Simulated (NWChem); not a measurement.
```tsv
	SMILES	formula	geometry optimised at
A	C[O][Mg][Cl]	CH3ClMgO	B3LYP/6-31G* (spherical d)
B	[NH2][Pb][F]	PbNH2F, singlet	PBE0/def2-SVP
C	[O]([Mg][F])C	CH3FMgO	B3LYP/6-31G* (spherical d)
D	[CH3][Mg][F]	CH3FMg	PBE0/def2-SVP
```

Q: Rank by vertical ionisation energy (ΔSCF), lowest first, as NWChem gives it at PBE/def2-SVP; def2 core potentials past Kr. Flexible species stand in one conformer each, which need not be the lowest.

A: B (9.01 eV), A (9.29 eV), C (9.59 eV), D (9.97 eV)
